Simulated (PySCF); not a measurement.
## Dipole moment and polarisability of In(IMe)H3

In(IMe)H3, C5H11InN2.
Geometry (PBE0-D3(BJ)/def2-SVP, Å), atoms numbered from 1 in this order:
```xyz
19
C5H11InN2 angstrom
In     0.0151   -0.0336   -2.5150
C      0.0111    0.0118   -0.1946
N     -0.1068    1.0751    0.6281
C     -0.2376    2.4426    0.1662
C     -0.0983    0.6866    1.9501
C      0.0335   -0.6668    1.9520
N      0.1003   -1.0519    0.6310
C      0.2344   -2.4187    0.1688
H     -1.2035    2.5889   -0.3360
H     -0.1634    3.1189    1.0265
H      0.5613    2.6741   -0.5495
H     -0.1793    1.3933    2.7713
H      0.0921   -1.3739    2.7749
H      1.0265   -2.4773   -0.5886
H      0.4957   -3.0612    1.0185
H     -0.7042   -2.7665   -0.2842
H      1.7349   -0.1149   -2.8444
H     -0.7879    1.4774   -2.8895
H     -0.8866   -1.5104   -2.8008
```

Level: CAM-B3LYP/def2-SVPD (PySCF), static field, nuclei fixed, core orbitals frozen in the response. The polarisability tensor in these axes (au):

```
x    92.02  -3.62  -0.86
y    -3.62 128.74   0.12
z    -0.86   0.12 132.38
```

Q: Diagonalise the tensor; give its mean and Δα, where Δα² is half the sum of the squared differences of the eigenvalues.

A: Principal values 91.65, 129.08 and 132.41 au; mean 117.71 au = 17.44 Å³ = 19.41 × 10⁻⁴⁰ C²·m²/J; Δα = 39.20 au (33 % of the mean).

Q: What is the dipole moment, and where does it point?

A: (-0.10, 0.15, 7.81) D, 7.82 D in size, pointing from the negative to the positive side. Measured along this direction, the outermost atoms are H17, H18 and H19 at the negative end and H12 and H13 at the positive end.

Q: What would n − 1 = 2πNα be for an ideal gas of these molecules at 298.15 K and 1 atm, electronic part alone?

A: N = p/kT = 2.4615 × 10¹⁹ cm⁻³, so n − 1 = 2π × N × 17.44 × 10⁻²⁴ cm³ = 2698 × 10⁻⁶ at long wavelengths, for an ideal gas.

Q: Rayleigh depolarisation ratio (linearly polarised light, static tensor)?

A: ρ = 3Δα²/(45ᾱ² + 4Δα²) = 4610.2/(623546 + 6147.0) = 0.00732.

Q: Directions of the eigenvectors, and the extent of the frame along each?

A: Largest value along (-0.03, 0.06, 1.00), where the nuclei span 5.74 Å; middle along (-0.10, 0.99, -0.06), 6.20 Å; least along (1.00, 0.10, 0.02), 2.74 Å. The strongest response doesn't lie along the longest of the three spans.

Q: In TDDFT the mean static polarisability is Σ f/ω² over all singlet excitations (ω in hartree). How much of it do the 10 lowest give? Their energies (eV) and oscillator strengths: 6.00, 0.1554; 6.03, 0.0541; 6.22, 0.0015; 6.46, 0.1822; 6.59, 0.0931; 6.65, 0.0675; 6.76, 0.0720; 6.80, 0.0052; 6.91, 0.0153; 6.93, 0.0037.

A: They add up to 11.82 au, 10.0 % of the 117.71 au; the largest single term is 3.23 au, from the state at 6.46 eV. Terms in order: 3.20, 1.10, 0.03, 3.23, 1.59, 1.13, 1.17, 0.08, 0.24, 0.06 au. Higher excitations give the rest. The strengths listed sum to 0.650.

Q: What molar refraction does this α imply?

A: Lorentz–Lorenz: R = (4π/3)N_A α = 2.5225 cm³/(mol·Å³) × 17.44 Å³ = 44.0 cm³/mol, in the limit of long wavelengths.

One conformer (not necessarily the lowest) at the PBE0-D3(BJ)/def2-SVP geometry, without solvent, vibrations or thermal averaging. Atoms past krypton carry effective core potentials; spin–orbit coupling is left out.

Run time: the TDDFT CAM-B3LYP/def2-SVPD run behind this (19 atoms in its input) took 1.8 min (wall time) on one thread of Arm Neoverse V2, with a peak memory of 1.5 GiB. The host was shared with other jobs.
